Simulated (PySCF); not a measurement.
Method: PBE0-D3(BJ)/def2-TZVP (PySCF). Gas-phase values, no solvent. One relaxed conformer stands for a flexible species; it need not be the lowest. 

Reference species (SMILES): `BBC#N` (neutral, multiplicity 1).

The LUMO is -3.02 eV, the HOMO is -9.04 eV and the S1 oscillator strength comes out as 0.002.

After one change: the LUMO rises by 1.07 eV; the HOMO rises by 1.93 eV; the S1 oscillator strength hardly moves.

### Question
Name the change that produced these shifts. The new species is one of these.
(A) `NC1=BB1`
(B) `NB1B=C1`
(C) `B=NB=C`
(D) `BB=C=N`

### Answer
B, `NB1B=C1`
